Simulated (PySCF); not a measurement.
**Ra(CN)2 at several levels of theory**

Computed with PySCF 2.14.0 (density fitting, no spin-orbit coupling) at the geometry relaxed with PBE0:

```xyz
5
Ra(CN)2 (singlet)
Ra    0.0000    0.0000   -0.4464
C     2.3546    0.0000    0.9393
N     3.4303    0.0000    1.3958
C    -2.3546    0.0000    0.9393
N    -3.4303    0.0000    1.3958
```

| level | basis | state | HOMO (eV) | gap (eV) | charge on Ra1 (e) | dipole about the centre of mass (D) | largest force component (eV/Å) |
| --- | --- | --- | --- | --- | --- | --- | --- |
| PBE0 | Ra CRENBL with ECP78, C def2-SVP, N def2-SVP | singlet | -7.82 | 5.45 | 1.34 | 10.25 | 0.01 |
| PBE0 | Ra CRENBL with ECP78, C def2-TZVP, N def2-TZVP | singlet | -7.93 | 5.50 | 1.56 | 10.45 | 0.84 |

Charges are Mulliken's, which hang on the basis. The relaxation used the grid (50, 194), these runs (75, 302) or, all-electron (x2c bases, spin-free X2C Hamiltonian), (99, 590).

**Question.** A further run in the first row's basis gives HOMO (eV) -10.27, gap (eV) 9.50, charge on Ra1 (e) 1.38, dipole about the centre of mass (D) 10.58, largest force component (eV/Å) 0.39. Which level was it?
A. BP86
B. wB97X

**Answer.** B. The others give HOMO -6.36 eV (BP86).

In the first row's basis the gap widens with exact exchange: 3.6 eV for BP86 (none); 5.4 eV for PBE0 (a fixed share); 9.5 eV for wB97X (rising or full at long range).

Timing: 4 timed runs behind this (inputs of 5 atoms) took 3.2 to 9 s of wall time each, on 2 threads of Arm Neoverse V1. The hosts were shared with other jobs.
